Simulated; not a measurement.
Consider the redistribution: `C=C[Si](N)(N)F` + `BrB1C=C1` → `C=C[Si](N)(N)Br` + `FB1C=C1`.

Program: an electronic-structure code. Geometries: PBE0-D4/def2-TZVP. ΔE: electronic, gas phase. CBS: MP2 limit from def2 TZ/QZ plus the TZ coupled-cluster correction, frozen cores. DFT in def2-TZVPP. For Br outer-core shells are correlated without core-valence functions, which leaves a few kJ/mol of doubt a bond. Scalar relativity is left out up to krypton. One conformer a species, not always the lowest.

`C=C[Si](N)(N)F`:

Cartesian coordinates in Å:
```
C -0.783 -0.783 -2.016
C -0.541 0.178 -1.128
Si 0.249 -0.126 0.520
N 1.650 0.827 0.602
N -0.646 0.207 1.931
F 0.477 -1.714 0.576
H -0.513 -1.816 -1.819
H -1.260 -0.584 -2.973
H -0.837 1.195 -1.385
H 2.204 1.008 -0.218
H 2.194 0.884 1.448
H -0.834 1.154 2.212
H -1.358 -0.429 2.249
```

`BrB1C=C1`:

Cartesian coordinates in Å:
```
Br -2.156 -0.496 1.500
B -0.637 -0.147 0.443
C 0.018 0.135 -0.833
C 0.800 0.054 0.264
H 0.127 0.317 -1.894
H 1.847 0.138 0.520
```

`C=C[Si](N)(N)Br`:

Z-matrix (Å, degrees):
```
Si
C 1 1.855
N 1 1.701 2 106.7
N 1 1.703 2 118.3 3 -119.6
Br 1 2.251 2 106.8 3 124.4
C 2 1.329 1 126.5 3 -122.7
H 2 1.091 1 115.6 3 58.0
H 3 1.008 1 119.7 2 -176.5
H 3 1.007 1 119.8 2 38.9
H 4 1.007 1 120.4 2 68.3
H 4 1.006 1 120.9 2 -82.3
H 6 1.086 2 122.0 1 -179.3
H 6 1.086 2 121.5 1 0.6
```

`FB1C=C1`:

Cartesian coordinates in Å:
```
F 0.666 -0.548 -2.034
B 0.269 -0.221 -0.822
C 0.521 0.071 0.590
C -0.764 0.129 0.153
H 1.040 0.221 1.527
H -1.732 0.348 0.585
```

```
          species  ωB97X-V energy (Eh)
 `C=C[Si](N)(N)F`           -579.39349
       `BrB1C=C1`          -2676.16751
`C=C[Si](N)(N)Br`          -3053.43997
        `FB1C=C1`           -202.11575
```

Problem. Work out ΔE.

Solution. ΔE = (-3053.43997) + (-202.11575) − (-579.39349) − (-2676.16751) = 0.00528 Eh = +13.9 kJ/mol. CCSD(T)/CBS gives +16.3 kJ/mol.

Largest T1 diagnostic among the species: 0.012.

The D4 term adds −5.4 kJ/mol with B3LYP and −3.0 kJ/mol with PBE0; it sums over pairs of atoms, weighted by their polarisabilities, and B3LYP, whose exchange is more repulsive, gets the larger term.

B3LYP here is the variant with VWN-RPA as its local correlation; programs differ in this.

Wall times of runs on species here (6 to 13 atoms): PBE0-D4/def2-TZVPP single point (4 runs), 1.3 to 6 s each on 2 threads, plus one NVIDIA H100 GPU for 2 of the runs; wB97X-V/def2-TZVPP single point (4 runs), 3 to 8 s each on 2 threads, plus one NVIDIA H100 GPU for 2 of the runs; PBE0-D4/def2-TZVP relaxation (4 runs), 7 to 58 s each on 2 threads, plus one NVIDIA H100 GPU for 2 of the runs; PBE0-D4/def2-TZVP vibrational analysis (2 runs), 27 to 82 s each on 2 threads. They ran on various AMD EPYC and Arm Neoverse processors. The hosts and some GPUs were shared, so the times are rough. The program was a development build.
